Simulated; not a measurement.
C2H7FSSi can be A, `CC(S)[SiH2]F`, or B, `C[SiH2]C(F)S`.

Gas-phase electronic energies from the program, PBE0-D4/def2-TZVP geometries. CBS: MP2 limit from def2 TZ/QZ plus the TZ coupled-cluster correction, frozen cores. Functionals use def2-TZVPP. B3LYP here is the variant with VWN-RPA as its local correlation; programs differ in this. One conformer a species, not always the lowest.

A:

Z-matrix (Å, degrees):
```
C
C 1 1.517
H 1 1.094 2 110.4
H 1 1.092 2 111.2 3 120.6
H 1 1.093 2 111.1 3 -119.4
S 2 1.824 1 114.0 3 -176.8
Si 2 1.868 1 116.8 3 63.4
H 2 1.095 1 110.4 3 -61.3
H 6 1.344 2 96.7 1 -61.5
F 7 1.607 2 110.7 1 -51.7
H 7 1.480 2 110.6 1 -171.0
H 7 1.485 2 108.8 1 65.8
```

B:

Z-matrix (Å, degrees):
```
C
Si 1 1.866
H 1 1.093 2 109.9
H 1 1.093 2 110.5 3 119.0
H 1 1.092 2 112.1 3 -119.5
C 2 1.904 1 110.8 3 -171.1
H 2 1.488 1 110.4 3 -52.5
H 2 1.486 1 111.9 3 69.3
S 6 1.790 2 113.8 1 -58.2
F 6 1.394 2 109.3 1 67.5
H 6 1.095 2 110.4 1 -174.8
H 9 1.343 6 97.6 2 45.6
```

Task: Which is lower in electronic energy at CCSD(T)/CBS, and by how much? (Estimate.)

Result: Computed: A, by 46.2 kcal/mol.

Task: Give E(B) − E(A) in kcal/mol with LDA (SPW92), CCSD(T)/def2-TZVPP, B3LYP-D4, B2PLYP, CCSD(T)/def2-SVP, MP2/def2-TZVPP, r2SCAN-D4. (Estimate.)

Result: Computed: LDA (SPW92) 41.3, CCSD(T)/def2-TZVPP 45.6, B3LYP-D4 43.1, B2PLYP 45.0, CCSD(T)/def2-SVP 43.8, MP2/def2-TZVPP 48.4, r2SCAN-D4 43.1. None reverses the order clearly.

Task: Does the order hold for the free energy at 298.15 K (harmonic terms from PBE0-D4)? (Estimate.)

Result: The calculation gave: Yes: G(B) − G(A) = +44.6 kcal/mol, for one conformer each. Modes under 60 cm⁻¹, often nearly free rotors, make the harmonic entropy too high.

Largest T1 diagnostic: 0.012.

At CCSD(T), def2-SVP lies −2.5 kcal/mol from the extrapolated value and def2-TZVPP −0.6 kcal/mol. Leaving LDA and LC-ωPBE aside and taking each functional with its dispersion term where it has one, the values, not all of them listed here, spread over 5.4 kcal/mol, from PBE-D4 to PBE-QIDH. LDA lies +0.9 kcal/mol from PBE without D4.

Wall times of runs on species here (12 atoms): PBE-D4/def2-TZVPP single point (2 runs), 1.7 to 3.2 s each; LC-wPBE/def2-TZVPP single point (2 runs), 3.1 to 3.7 s each; r2SCAN-D4/def2-TZVPP single point (2 runs), 2.9 to 6 s each; CCSD(T)/def2-SVP single point (2 runs), 6 to 8 s each; PBE0-D4/def2-TZVP relaxation (2 runs), 15 to 26 s each; PBE0-D4/def2-TZVP vibrational analysis (2 runs), 3.4 to 3.7 min each. They ran on 4 threads of Arm Neoverse V1 or Intel Xeon Platinum 8559C (where recorded). Some hosts were shared with other jobs. The program was a development build.
